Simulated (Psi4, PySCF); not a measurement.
Input for Psi4:
```
memory 2 GB

molecule mol {
1 1
Si    1.201311   -0.115443    0.008216
Si   -1.171440    0.111398   -0.008236
H     2.214478    0.944732   -0.055170
H     2.013209   -1.336581    0.087656
H    -1.608172   -0.390572    1.297832
H    -1.413115    1.546896   -0.193784
H    -1.624592   -0.707854   -1.136251
}

set {
  basis 6-31g*
  reference rks
  scf_type pk
  puream true
  d_convergence 1e-8
  dft_radial_points 99
  dft_spherical_points 590
}

energy('b97m-v')
print_variables()
```

### Question
Write the same job for PySCF.

### Answer
Several could match; the one computed here: 
```python
from pyscf import gto, scf, dft

mol = gto.M(
    atom='''
Si    1.20131060   -0.11544258    0.00821553
Si   -1.17143980    0.11139830   -0.00823575
H     2.21447834    0.94473176   -0.05517017
H     2.01320866   -1.33658143    0.08765646
H    -1.60817165   -0.39057176    1.29783163
H    -1.41311484    1.54689571   -0.19378353
H    -1.62459183   -0.70785428   -1.13625118
''',
    basis='6-31g*',
    charge=1,
    verbose=4,
)

mf = dft.RKS(mol)
mf.xc = 'b97m_v'
mf.grids.atom_grid = (99, 590)
mf.grids.prune = None
mf.kernel()
```

Both were run: Psi4 gave -581.454477 Eh and PySCF -581.454479 Eh, 0.002 mEh apart.
